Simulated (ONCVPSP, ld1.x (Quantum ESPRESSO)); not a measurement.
Pseudopotentials across the periodic table

Generated with ld1.x 7.5 (TM, RRKJ, ultrasoft, PAW), atompaw 4.2 or ONCVPSP 4.0.1. The cutoff is in Ry: for ld1.x and atompaw files where the sum of valence levels is converged to 10 mRy in a Bessel basis, for ONCV files where the hardest occupied wave has 1 mHa per electron of residual kinetic energy. The error is the largest all-electron minus pseudo excitation energy over each file’s own four to seven test configurations (ionisations up to +4, promotions, holes and added fractions of an electron), all of which were solved. The labels leave out finer settings (local radius, basis sizes, second energies), which also bear on the numbers. Spin-polarised tests are not counted. The rows are a selection from randomly drawn settings: files with unsolved tests, undetermined cutoffs or missed reference levels are left out.

A true bound ghost makes a file unfit for plane-wave use even where its test errors are small: the radial tests pick states by their node count and pass the ghost by.

| element | potential | cutoff (Ry) | largest error (meV) | bound ghosts |
| --- | --- | --- | --- | --- |
| B | ONCV, PBE, scalar-relativistic, rc 1.30/3.25/2.80 (spd), local smoothed, core correction yes, reference 2s2 2p1, qcut 5.8/5.1/3.5, projectors 2/2/1 | 24 | +280 | none |
| V | RRKJ, PW91, scalar-relativistic, rc 2.20/1.55/2.15/2.10 (spdf), local s, core correction yes, reference 3p6 3d3 4s2 4p0 | 45 | -686 | none |
| Zn | ONCV, LDA (Perdew-Zunger), scalar-relativistic, rc 1.30/1.15/1.20 (spd), local smoothed, core correction no, reference 3s2 3p6 3d10 4s1 4p1, qcut 9.5/15/11.8, projectors 3/3/2 | 131 | +1.6 | none |
| Tc | ONCV, PBE, non-relativistic, rc 2.95/1.70/1.70/2.75 (spdf), local d, core correction yes, reference 4p6 4d5 5s1.75 5p0.25, qcut 2.4/6.9/8.1/4.7, projectors 2/2/0/2 | 45 | -143 | s |
| I | ONCV, PBE, scalar-relativistic, rc 1.50/2.05 (sp), local s, core correction yes, reference 5s2 5p3, qcut 3.5/3.9, projectors 0/3 | 48 | -224 | none |
| Eu | ONCV, PW91, scalar-relativistic, rc 2.00/2.00/3.15 (spd), local s, core correction yes, reference 5s2 5p6 5d1, qcut 7.6/6.9/5.6, projectors 0/3/2 | 33 | +327 | none |
| Er | ONCV, LDA (Perdew-Zunger), fully relativistic, rc 2.05/2.45/3.65 (spd), local smoothed, core correction no, reference 5s2 5p6 5d1.5 6s1.5, qcut 7.3/6.8/4.9, projectors 2/2/2 | 31 | -441 | none |
| Fr | ONCV, PBE, scalar-relativistic, rc 3.05/2.55/2.70 (spd), local smoothed, core correction yes, reference 6s2 6p6 7s1, qcut 3.2/3.5/3.6, projectors 2/2/1 | 10 | -24 | none |

(1) Fill in the row for B: ONCV, LDA (Perdew-Wang 92), scalar-relativistic, rc 1.05/3.05/3.10 (spd), local smoothed, core correction no, reference 2s2 2p1, qcut 6.1/5.6/3.2, projectors 3/2/2.

(2) Fill in the row for Rb: ONCV, PBEsol, scalar-relativistic, rc 2.70/2.35/2.35 (spd), local d, core correction no, reference 4s2 4p6 5s1, qcut 4.1/5.6/4.1, projectors 2/2/0.

Results:

(1) cutoff 24 Ry, largest error +251 meV, bound ghosts: s.

(2) cutoff 13 Ry, largest error -10 meV, bound ghosts: none.

Timing: 10 timed runs behind this needed 3.6 to 11 s of wall time each (median 5.9 s), on one thread (processor not recorded).
